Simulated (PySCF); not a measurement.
## A survey of 29Si NMR shifts

Computed data (PySCF 2.14.0 with density-fitted response routines): NMR shieldings at PBE0/pcSseg-1/GIAO, GFN2-xTB structure. Gas phase, single conformer, no relativistic terms, rapidly exchanging positions averaged.

Shieldings were converted by a linear fit to measured shifts: 29Si (scatter 8.9 ppm rms, 25.8 ppm with the 6 outliers that the fit left out vs TMS, solution or neat liquid). Occasional misses reach two or three times the rms, and more in compound classes unlike the fitted ones.

Q: Give the 29Si shifts of `C=C(C[SiH2][SiH2]P)C(C)=O`, `CC(C)(CF)O[SiH3]`, `C[SiH2]S[Si@H](C)[SiH2]O[SiH3]`, `[SiH3]NCCN([SiH3])[SiH2]Cl`, `C[Si@@](O)([SiH2]P)C1=CCC1`.

A: 
```tsv
compound	environment	δ (ppm)
[CH2:1]=[C:2]([CH2:3][SiH2:4][SiH2:5][PH2:6])[C:7]([CH3:8])=[O:9]	Si5: silicon bonded to P, Si, 2 H	-68.8
[CH2:1]=[C:2]([CH2:3][SiH2:4][SiH2:5][PH2:6])[C:7]([CH3:8])=[O:9]	Si4: silicon bonded to C, Si, 2 H	-68.8
CC(C)(CF)O[SiH3]	silicon bonded to O, 3 H	-43.9
[CH3:1][SiH2:2][S:3][Si@H:4]([CH3:5])[SiH2:6][O:7][SiH3:8]	Si4: silicon bonded to C, S, Si, H	-33.6
[CH3:1][SiH2:2][S:3][Si@H:4]([CH3:5])[SiH2:6][O:7][SiH3:8]	Si2: silicon bonded to C, S, 2 H	-33.8
[CH3:1][SiH2:2][S:3][Si@H:4]([CH3:5])[SiH2:6][O:7][SiH3:8]	Si6: silicon bonded to O, Si, 2 H	-34.8
[CH3:1][SiH2:2][S:3][Si@H:4]([CH3:5])[SiH2:6][O:7][SiH3:8]	Si8: silicon bonded to O, 3 H	-41.7
[SiH3:1][NH:2][CH2:3][CH2:4][N:5]([SiH3:6])[SiH2:7][Cl:8]	Si7: silicon bonded to Cl, N, 2 H	-26.1
[SiH3:1][NH:2][CH2:3][CH2:4][N:5]([SiH3:6])[SiH2:7][Cl:8]	Si6: silicon bonded to N, 3 H	-44.0
[SiH3:1][NH:2][CH2:3][CH2:4][N:5]([SiH3:6])[SiH2:7][Cl:8]	Si1: silicon bonded to N, 3 H	-53.9
[CH3:1][Si@@:2]([OH:3])([SiH2:4][PH2:5])[C:6]1=[CH:7][CH2:8][CH2:9]1	Si2: silicon bonded to 2 C, O, Si	-11.9
[CH3:1][Si@@:2]([OH:3])([SiH2:4][PH2:5])[C:6]1=[CH:7][CH2:8][CH2:9]1	Si4: silicon bonded to P, Si, 2 H	-87.7
```

Cost: 5 timed runs behind this (PBE0/pcSseg-1 NMR shielding; inputs of 18 to 22 atoms) took 35 s to 3.6 min of wall time each (median 58 s), on one thread of various Arm Neoverse and Intel Xeon processors. The hosts were shared with other jobs.
